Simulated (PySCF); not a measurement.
Job file and geometry (Å, from GFN2-xTB) of an NMR shielding run on `CC1=C[Si@H](CC#N)C=C[SiH2]1`, C7H11NSi2, PySCF 2.14.0, density-fitted response routines, GIAO PBE0/pcSseg-1 NMR shielding, non-relativistic, gas phase; density fitting, a coarse starting grid and PySCF grid level 2 are the driver's defaults:

```
$ OMP_NUM_THREADS=1 python probes_run.py task.json out

{"job": {"kind": "nmr", "xc": "PBE0", "basis": "pcSseg-1"}, "charge": 0, "multiplicity": 1}
C     -2.158580     1.621112     1.209507
C     -1.279661     0.618046     0.527067
C     -0.102780     0.261711     1.048268
Si     1.092271    -0.969051     0.296526
C      2.713369    -0.036465    -0.190639
C      3.366134     0.444598     0.980366
N      3.862279     0.815892     1.943328
C      0.392142    -1.708462    -1.285226
C     -0.784047    -1.367071    -1.805555
Si    -1.953734    -0.078578    -1.095862
H     -3.130529     1.178851     1.425029
H     -2.329156     2.475584     0.555280
H     -1.718565     1.974175     2.140791
H      0.206239     0.718927     1.985584
H      1.449183    -2.038870     1.244048
H      2.484248     0.809733    -0.840034
H      3.389894    -0.705405    -0.723225
H      0.985243    -2.470016    -1.783585
H     -1.116580    -1.856166    -2.716088
H     -2.107451     1.021141    -2.064021
H     -3.268840    -0.692744    -0.852029
```

**Question.** Write the output of this run.

**Answer.** 
```
coarse grid: 18736 points
cycle   1  E = -906.2205091216  dE =  1.165e+00  |g| = 5.911e-01  |ddm| = 4.345e+00
cycle   2  E = -906.0821746612  dE =  1.383e-01  |g| = 9.884e-01  |ddm| = 1.407e+00
cycle   3  E = -906.2999971289  dE = -2.178e-01  |g| = 2.272e-01  |ddm| = 9.348e-01
cycle   4  E = -906.3112322847  dE = -1.124e-02  |g| = 4.508e-02  |ddm| = 1.858e-01
cycle   5  E = -906.3116706621  dE = -4.384e-04  |g| = 1.623e-02  |ddm| = 6.009e-02
cycle   6  E = -906.3117382646  dE = -6.760e-05  |g| = 4.552e-03  |ddm| = 1.973e-02
cycle   7  E = -906.3117431061  dE = -4.842e-06  |g| = 1.639e-03  |ddm| = 5.223e-03
final grid: 172392 points
cycle   8  E = -906.3697936932  dE = -3.107e-05  |g| = 8.857e-03  |ddm| = 2.991e-02
cycle   9  E = -906.3697806154  dE =  1.308e-05  |g| = 1.128e-02  |ddm| = 1.928e-02
cycle  10  E = -906.3698139732  dE = -3.336e-05  |g| = 1.989e-03  |ddm| = 1.153e-02
cycle  11  E = -906.3698149600  dE = -9.868e-07  |g| = 3.880e-04  |ddm| = 1.881e-03
cycle  12  E = -906.3698149896  dE = -2.956e-08  |g| = 1.949e-04  |ddm| = 5.025e-04
cycle  13  E = -906.3698149968  dE = -7.205e-09  |g| = 6.751e-05  |ddm| = 1.685e-04
cycle  14  E = -906.3698149977  dE = -9.793e-10  |g| = 1.697e-05  |ddm| = 6.434e-05
converged SCF energy = -906.3698149977

GIAO shielding tensors (ppm)
atom      isotropic    diamagn.    paramagn.     s11        s22        s33       span
  0 C      153.754     247.054     -93.300    134.150    141.129    185.982     51.831
  1 C       20.177     263.680    -243.503    -95.623    -20.477    176.631    272.253
  2 C       44.035     263.019    -218.984    -63.725     37.358    158.474    222.199
  3 Si     395.622     884.037    -488.415    385.902    399.607    401.356     15.454
  4 C      184.599     255.673     -71.074    177.097    180.887    195.814     18.717
  5 C       64.498     259.717    -195.220    -51.885    -46.891    292.268    344.153
  6 N      -27.682     340.148    -367.831   -203.844   -181.507    302.304    506.149
  7 C       32.797     262.535    -229.738    -85.701      7.192    176.901    262.602
  8 C       31.880     260.301    -228.421    -84.596      4.593    175.642    260.238
  9 Si     420.892     883.657    -462.765    400.818    408.999    452.858     52.040
 10 H       29.434      28.391       1.043     25.599     28.155     34.548      8.950
 11 H       29.419      29.203       0.216     25.863     27.988     34.407      8.544
 12 H       29.551      30.234      -0.683     26.116     28.607     33.929      7.813
 13 H       24.449      35.717     -11.268     21.939     23.355     28.052      6.113
 14 H       26.768      30.534      -3.766     23.865     24.967     31.472      7.607
 15 H       30.252      32.322      -2.071     26.100     29.021     35.634      9.534
 16 H       30.051      27.337       2.714     24.650     28.848     36.656     12.006
 17 H       24.383      30.406      -6.023     22.488     23.727     26.934      4.446
 18 H       24.312      29.271      -4.959     23.011     23.403     26.522      3.511
 19 H       27.189      30.342      -3.153     24.372     25.426     31.770      7.398
 20 H       27.179      29.922      -2.743     23.980     25.639     31.917      7.937
```

**Question.** Turn these shieldings into chemical shifts. Shifts are taken against calculated references (same method and geometry level): 13C (σ = 186.93 ppm) and 29Si (σ = 349.16 ppm) and 1H (σ = 31.72 ppm) against TMS; 15N (σ = 267.73 ppm) against NH3.

**Answer.** Averaging equivalent atoms: C 1: 166.7; C 8: 155.0; C 7: 154.1; C 2: 142.9; C 5: 122.4; C 0: 33.2; C 4: 2.3; Si 3: -46.5; Si 9: -71.7; N 6: 295.4; H 18: 7.40; H 17: 7.33; H 13: 7.27; H 14: 4.95; H 20: 4.54; H 19: 4.53; H 10/11/12: 2.25; H 16: 1.67; H 15: 1.47 ppm. Experimental scales use liquid or dissolved standards, which lie at an offset from isolated NH3 (liquid NH3: subtract about 20 ppm). Unscaled 15N shifts of sp2 nitrogen come out 20 to 40 ppm too high even then.

Size and cost of the density-fitted run: 239 basis functions, 61 s wall time on 1 thread of an Arm Neoverse V1, shared host; peak memory 1.1 GiB.
